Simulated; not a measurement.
Reactions of BrH₂InO, SMILES `[OH][InH][Br]`.

Isolated molecules relaxed with PBE0-D4/def2-TZVP; ΔE leaves out vibrations. CBS: MP2 limit from def2 TZ/QZ plus the TZ coupled-cluster correction, frozen cores. This one scheme is used for every species, atoms too. Functionals use def2-TZVPP. No spin–orbit coupling; open shells (•) take unrestricted orbitals. Spin–orbit coupling would lower the free atoms: clearly for Br. Elements past krypton have def2 core potentials. For Br, In outer-core shells are correlated without core-valence functions, so the limit isn't a true one: a few kJ/mol of doubt a bond, and 10 to 20 or more in all where bonds break to atoms. Scalar relativity is left out up to krypton. Each species was taken in one conformer, which may not be the lowest.

```
                                                          reaction  CCSD(T)/CBS(def2) (kJ/mol)
                          `[OH][InH][Br]` → `[Br][InH]`• + `[OH]`•                         390
                    `[OH][InH][Br]` + NH₃ → `[NH2][InH][OH]` + HBr                           ?
                              `[OH][InH][Br]` → Br• + `[OH][InH]`•                         374
        `[OH][InH][Br]` + dimethylamine → `C[N](C)[InH][Br]` + H₂O                           5
                    `[OH][InH][Br]` + NH₃ → `[NH2][InH][Br]` + H₂O                          11
                      `[OH][InH][Br]` + H–F → `[OH][InH][F]` + HBr                          78
`[OH][InH][Br]` + `F[C](F)F`• → `[OH][In][Br]`• + trifluoromethane                        -178
            `[OH][InH][Br]` + silanol → `[SiH3][O][InH][Br]` + H₂O                           ?
                   `[OH][InH][Br]` + CH₃OH → `C[O][InH][Br]` + H₂O                           ?
                            `[OH][InH][Br]` → H• + `[OH][In][Br]`•                         300
```

(1) Fill in the missing values. (Estimate.)

Largest T1 diagnostic: 0.021, for `[OH][InH]`•.

## Answers

(1) Computed: `[OH][InH][Br]` + NH₃ → `[NH2][InH][OH]` + HBr: +124.9 kJ/mol; `[OH][InH][Br]` + silanol → `[SiH3][O][InH][Br]` + H₂O: -27.0 kJ/mol; `[OH][InH][Br]` + CH₃OH → `C[O][InH][Br]` + H₂O: -6.4 kJ/mol.

Wall-clock times of runs on species here (2 to 12 atoms): PBE0-D4/def2-TZVPP single point (20 runs), 0.15 to 6 s each on 2 to 4 threads, plus one NVIDIA H100 GPU for one of the runs; CCSD(T)/def2-TZVPP single point (20 runs), 0.25 s to 3.9 min each on 2 to 4 threads, plus one NVIDIA H100 GPU for 4 of the runs; PBE0-D4/def2-TZVP relaxation (20 runs), 0.76 s to 2 min each on 2 to 4 threads, plus one NVIDIA H100 GPU for one of the runs; PBE0-D4/def2-TZVP vibrational analysis (19 runs), 0.8 s to 2.6 min each on 2 to 4 threads, plus one NVIDIA H100 GPU for one of the runs. They ran on AMD EPYC 7R13 or Arm Neoverse V2 (where recorded). Some hosts and some GPUs were shared, and the program was a development build.
